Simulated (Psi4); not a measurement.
O2Ti, charge +2, singlet, at a GFN2-xTB geometry of the parent state (such geometries of metal compounds can be far from the true shape) (a state made from the parent by changing its charge).

The Psi4 input:
```
memory 2 GB

molecule {
2 1
  Ti    0.23899428    0.04573060    0.28655580
  O     0.69526851    0.11672313   -1.27662119
  O    -1.35250277   -0.24248227    0.48859274
}

set basis cc-pvtz

energy('blyp')
print_variables()
```

**Question.** What does this run give for the nuclear repulsion energy, number of basis functions, total energy?

**Answer.** 
```json
{
 "nuclear_repulsion_energy": "126.6973 Eh",
 "number_of_basis_functions": "128",
 "total_energy": "-999.0046 Eh"
}
```
